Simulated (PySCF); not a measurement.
Job file and geometry (Å, from GFN2-xTB) of an NMR shielding run on `InChI=1S/C5H10GeSSe/c1-4(2)3-5(7)8-6/h1,3H2,2,6H3`, GIAO PBE0/pcSseg-1 NMR shielding, non-relativistic, gas phase (PySCF); density fitting, a coarse starting grid and PySCF grid level 2 are the driver's defaults:

```
$ OMP_NUM_THREADS=1 python probes_run.py task.json out

{"job": {"kind": "nmr", "xc": "PBE0", "basis": "pcSseg-1"}, "charge": 0, "multiplicity": 1}
C     -1.846961    -1.210261     0.786577
C     -1.566688     0.035092     0.438338
C     -2.267787     0.776946    -0.651660
C     -0.441076     0.795072     1.112723
C      0.801128     0.539517     0.323208
S      1.234108     1.472420    -0.943646
Se     1.792925    -0.993869     0.827747
Ge     3.368677    -0.787225    -0.893750
H     -2.631184    -1.769507     0.305922
H     -1.309400    -1.714888     1.573463
H     -1.540885     1.174610    -1.359837
H     -2.962310     0.130836    -1.180751
H     -2.818527     1.621347    -0.237730
H     -0.661478     1.863379     1.112876
H     -0.309565     0.438852     2.137780
H      4.301374    -1.953658    -0.706453
H      4.142957     0.484102    -0.756236
H      2.705932    -0.896448    -2.229403
```

Task: Write the output of this run.

Result: 
```
coarse grid: 71688 points
cycle   1  E = -5071.7363060874  dE = -7.172e-01  |g| = 1.140e+00  |ddm| = 4.280e+00
cycle   2  E = -5071.6511194728  dE =  8.519e-02  |g| = 1.132e+00  |ddm| = 1.414e+00
cycle   3  E = -5071.7977855747  dE = -1.467e-01  |g| = 3.646e-01  |ddm| = 1.289e+00
cycle   4  E = -5071.8308158580  dE = -3.303e-02  |g| = 1.437e-01  |ddm| = 5.784e-01
cycle   5  E = -5071.8355898567  dE = -4.774e-03  |g| = 1.925e-02  |ddm| = 1.508e-01
cycle   6  E = -5071.8356605112  dE = -7.065e-05  |g| = 9.078e-03  |ddm| = 3.945e-02
cycle   7  E = -5071.8356857438  dE = -2.523e-05  |g| = 2.855e-03  |ddm| = 1.492e-02
cycle   8  E = -5071.8356872852  dE = -1.541e-06  |g| = 5.829e-04  |ddm| = 3.160e-03
final grid: 147624 points
cycle   9  E = -5071.8357121205  dE =  2.570e-09  |g| = 8.664e-04  |ddm| = 3.463e-03
cycle  10  E = -5071.8357117872  dE =  3.333e-07  |g| = 1.441e-03  |ddm| = 2.025e-03
cycle  11  E = -5071.8357123105  dE = -5.233e-07  |g| = 1.557e-04  |ddm| = 1.262e-03
cycle  12  E = -5071.8357123167  dE = -6.233e-09  |g| = 3.439e-05  |ddm| = 1.687e-04
cycle  13  E = -5071.8357123170  dE = -2.856e-10  |g| = 9.303e-06  |ddm| = 4.324e-05
converged SCF energy = -5071.8357123170

GIAO shielding tensors (ppm)
atom      isotropic    diamagn.    paramagn.     s11        s22        s33       span
  0 C       62.421     252.803    -190.382    -40.721     82.354    145.632    186.353
  1 C       36.097     262.070    -225.973    -87.135     40.104    155.321    242.456
  2 C      164.067     245.306     -81.240    145.510    160.883    185.807     40.297
  3 C      119.594     248.502    -128.908     94.705    121.514    142.565     47.860
  4 C      -85.881     261.353    -347.234   -231.751   -144.684    118.792    350.542
  5 S     -376.301    1059.382   -1435.683  -1314.658   -272.339    458.095   1772.753
  6 Se    1161.485    3000.581   -1839.096    201.623    987.386   2295.445   2093.822
  7 Ge    1540.201    2754.664   -1214.464   1402.773   1582.478   1635.350    232.578
  8 H       26.222      30.678      -4.456     23.674     25.293     29.698      6.024
  9 H       26.090      32.125      -6.035     22.090     25.760     30.420      8.330
 10 H       28.864      30.069      -1.205     22.983     30.458     33.150     10.167
 11 H       30.040      29.287       0.752     25.924     28.395     35.799      9.875
 12 H       30.026      27.681       2.345     26.427     27.217     36.433     10.006
 13 H       28.072      31.864      -3.792     26.542     26.693     30.982      4.440
 14 H       27.296      32.259      -4.963     24.365     27.582     29.941      5.577
 15 H       27.255      28.032      -0.777     20.385     21.478     39.903     19.518
 16 H       27.275      29.075      -1.800     20.285     22.130     39.409     19.124
 17 H       27.329      28.804      -1.475     20.228     22.694     39.064     18.836
```

Relativistic effects, spin–orbit coupling among them, are left out; they matter for Ge, Se and for the light atoms bonded to it.

Size and cost of the density-fitted run: 241 basis functions, 2.7 min wall time on 1 thread of an Arm Neoverse N1, shared host; peak memory 1.2 GiB.
